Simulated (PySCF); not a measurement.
## NMR parameters of PPAsSb tetrahedron

PPAsSb tetrahedron, AsP2Sb, point group Cs.

Bonds: P1-P2 2.225 Å, P1-As3 2.330 Å, P1-Sb4 2.531 Å, P2-As3 2.329 Å, P2-Sb4 2.531 Å, As3-Sb4 2.612 Å.

GIAO calculations in PySCF 2.14 on the PBE0-D3(BJ)/def2-SVP structure: isolated species, scalar relativity only through the core potential, equivalent atoms averaged; basis pcSseg-1 (def2-TZVP on Sb).

Q: Give the isotropic shieldings (ppm) with B3LYP, PBE0.

A: 
```csv
atoms,environment,B3LYP,PBE0
As3,"arsenic bonded to 2 P, Sb",2409,2474
P1/P2,"phosphorus bonded to As, P, Sb",751.9,783.5
HOMO–LUMO gap (eV),–,5.00,5.41
```

Q: And the chemical shifts, against references computed in the same way?

A: 
```csv
atoms,"nucleus, reference",B3LYP,PBE0
As3,"75As, AsH3",-545,-564
P1/P2,"31P, H3PO4",-454.5,-473.3
```

Q: Which part of the shielding of As3 depends on the functional?

A: Diamagnetic: B3LYP 2878, PBE0 2878 ppm; paramagnetic: B3LYP -469, PBE0 -403 ppm. The diamagnetic part, set mainly by inner electrons, hardly moves; the paramagnetic part goes with low-lying magnetically allowed excitations and carries the spread.

Sb is described by an effective core potential, so it has no shielding of its own here; spin–orbit effects on the atoms bonded to it, which can be large, are absent, and the values of these neighbours are rough. Relativistic effects, spin–orbit coupling among them, are left out; they matter for As and for the light atoms bonded to it. Experimental scales use liquid or dissolved standards, which lie at an offset from isolated H3PO4.

Wall time of the runs with 4 atoms in the input: PBE0/pcSseg-1 Sb:def2-TZVP NMR shielding, 17 s; B3LYP/pcSseg-1 Sb:def2-TZVP NMR shielding, 17 s. They ran on one thread (processor not recorded). This isn't a like-for-like benchmark.
